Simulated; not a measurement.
Cu3+, 26 electrons, occupied as [Ne] 3s2 3p5.75 3d8 4s0.25 (fractional occupations, a model configuration).

Calculated with a radial shooting solver on a logarithmic mesh with Libxc functionals: non-relativistic Kohn-Sham, PBE, spin-unpolarised, spherical densities, point nucleus.

Energy parts (eV):
total: -44544.983
kinetic: 44514.860
electron-nucleus: -105384.673
Hartree: 18104.839
exchange-correlation: -1780.008

Orbitals (lengths in bohr, moments of r in powers of bohr):
orbital,occ.,eigenvalue (eV),<r^4>
1s,2,-8797.040,0.00003584
2s,2,-1090.398,0.007805
2p,6,-962.1667,0.005637
3s,2,-159.4625,0.5545
3p,5.75,-119.2761,0.7093
3d,8,-51.4481,1.863
4s,0.25,-34.8253,35.60
4p,0,-26.6231,63.07
4d,0,-15.5252,240.8

The highest occupied level is 4s at -34.825 eV. The electron density at the nucleus is 1.664e+04 e/bohr^3.

Cost: the calculation behind this took 0.07 s of wall time on one thread (processor not recorded).
